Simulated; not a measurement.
Results of a calculation; reference values are marked as such.
Q: These are the eigenvalues of the occupied orbitals of an atom or ion with whole-number occupations (hartree). Code: a radial shooting solver on a logarithmic mesh with Libxc functionals. Model: scalar-relativistic Kohn-Sham, r2SCAN, spin-polarised, spherical densities, finite nucleus; meta-GGA in the generalised Kohn-Sham scheme; Fermi nuclear charge, rms radius of each element as measured or else 0.836 A^(1/3) + 0.57 fm.

| orbital | eigenvalue |
|---|---|
| 1s up | -3874.638 |
| 1s down | -3874.638 |
| 2s up | -827.1876 |
| 2s down | -826.6586 |
| 2p up | -721.9561 |
| 2p down | -721.5219 |
| 3s up | -302.5189 |
| 3s down | -301.9598 |
| 3p up | -272.2819 |
| 3p down | -271.7196 |
| 3d up | -245.9009 |
| 3d down | -245.1650 |

Which element is it, and in what charge state? The configuration may be excited. Open shells, if any, are filled with parallel spins first.

A: Z = 87, francium, charge +61: Fr61+ in [Ar] 3d8. The list shows which subshells hold electrons but not how many an open one holds; the 1s level, -3874.6 hartree, gives Z - s = 88.0 by -(Z - s)^2/2, which with screening and relativity narrows Z to a few neighbours, and the depths of the outer levels then fix element, charge and occupations together.

Time and hardware: the calculation behind this took 0.13 s on one thread (processor not recorded).
